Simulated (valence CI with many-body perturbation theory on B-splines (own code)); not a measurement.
**Ac XL in brief**

Computed by configuration interaction combined with many-body perturbation theory (CI+MBPT): four valence electrons over a frozen Dirac-Fock core [Kr] 4d10, radial functions for each j: 7 s, 7 p, 7 d, 7 f, 4 g, 2 h, with the one-electron correlation potential Σ1, the two-electron term Σ2, the three-electron term Σ3, Breit, model QED; selected CI, second order for the rest, scaled by the run's own slope (own B-spline code, finite nucleus).

The last digits are not significant, and no measured levels were compared; by estimate large intervals hold to a few tenths of a per cent, small ones and those within an open d or f shell to about a per cent. Excitations out of the core, of the other parity, are not computed and may begin above about 231 eV (a cautious bound); beyond it only levels of the ground parity were kept, without lifetimes.

Levels are named by their leading jj configuration (3d3/2^4 stands for four electrons in 3d with j = 3/2), which in mixed levels can hold well under half, so a name can repeat and another be missing.

Rates and lifetimes use the calculated energies. Strong lines usually hold to 10 to 20 %, long lifetimes can be off by a factor of two.

Task: What is the ground level?

Result: (4f5/2^4) J=4, composition 52 % 4f⁴ ⁵I + 34 % 4f⁴ ³H + 6 % 4f⁴ ¹G, g = 0.726.

Task: What is the ionisation energy?

Result: 1740.8 eV; NIST lists 1750 ± 90 eV (theoretical).

Task: Name the longest-lived excited levels whose lifetime is computed, and their main decay.

Result: (4f5/2^4) J=2 at 5.46 eV lives 29.3 s, mostly by E2 to (4f5/2^4) J=4.

Task: How well does LS coupling describe the low levels?

Result: Among the lowest 20 levels the leading LS term, summed over configurations, holds 44 % on average. For single configurations the figures are 44 % in LS and 87 % in jj coupling. Terms mix most in the J = 8 level at 14.61 eV, where the leading one holds 26 %.

Run time: the calculation behind this took 2.8 min on one thread of Intel Xeon at 2.3 GHz. The host was shared, so the time is rough.
